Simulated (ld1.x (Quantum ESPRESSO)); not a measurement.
Logarithmic derivatives: Cd (Z = 48), TM semilocal

Cd, norm-conserving Troullier–Martins (semilocal form), made with ld1.x (Quantum ESPRESSO) 7.5 (PBEsol, scalar-relativistic). Core [Kr], reference 4d10 5s2 5p0. Waves: 5s (bound): rc 2.55 bohr; 5p (bound, empty): rc 3.10 bohr; 4d (bound): rc 1.80 bohr. Local part: the d channel. Core correction: none.

The phase is arctan(r·u′/u) with u = r·R(r), unwrapped; energies in Ry, scanned from -3 to 5 Ry. A pole is an energy at which the radial function vanishes at the test radius. The pseudo phase is shifted by a multiple of π to meet the all-electron one at the reference energy, and phase errors are pseudo minus all-electron; the curves can meet again beyond the range given. Levels narrower than the energy grid can be missing from the lists of poles.

| channel | radius (bohr) | reference energy (Ry) | poles, all-electron | poles, pseudo | unbroken range about the reference energy with phases within 0.05 rad | phase error 1 Ry above the reference energy (rad) |
| --- | --- | --- | --- | --- | --- | --- |
| s | 3.35 | -0.42 | 0.21, 4.89 | 0.20, 4.00 | below 1.4 | -0.006 |
| p | 3.35 | -0.08 | 1.04 | 1.00, 4.84 | below 2.0 | -0.007 |
| d | 3.35 | -0.86 | -0.83, 2.59 | -0.83, 2.64 | below 4.3 | +0.002 |

Phases in the s channel:

| E (Ry) | all-electron | pseudo |
| --- | --- | --- |
| -3.00 | 1.379 | 1.379 |
| -2.76 | 1.369 | 1.368 |
| -2.52 | 1.356 | 1.355 |
| -2.28 | 1.340 | 1.340 |
| -2.04 | 1.320 | 1.320 |
| -1.80 | 1.294 | 1.293 |
| -1.56 | 1.256 | 1.256 |
| -1.32 | 1.199 | 1.198 |
| -1.08 | 1.097 | 1.095 |
| -0.84 | 0.857 | 0.856 |
| -0.60 | 0.040 | 0.038 |
| -0.36 | -1.062 | -1.062 |
| -0.12 | -1.403 | -1.404 |
| 0.12 | -1.538 | -1.541 |
| 0.36 | -1.617 | -1.621 |
| 0.60 | -1.676 | -1.682 |
| 0.84 | -1.729 | -1.739 |
| 1.08 | -1.786 | -1.804 |
| 1.32 | -1.858 | -1.892 |
| 1.56 | -1.963 | -2.039 |
| 1.80 | -2.147 | -2.354 |
| 2.04 | -2.542 | -3.132 |
| 2.28 | -3.338 | -3.966 |
| 2.52 | -3.994 | -4.311 |
| 2.76 | -4.286 | -4.464 |
| 3.00 | -4.428 | -4.549 |
| 3.24 | -4.511 | -4.606 |
| 3.48 | -4.565 | -4.647 |
| 3.72 | -4.605 | -4.680 |
| 3.96 | -4.635 | -4.708 |
| 4.20 | -4.659 | -4.735 |
| 4.44 | -4.680 | -4.762 |
| 4.68 | -4.698 | -4.792 |
| 4.92 | -4.715 | -4.829 |

The calculation behind this took 2.6 s of wall time on one thread (processor not recorded).
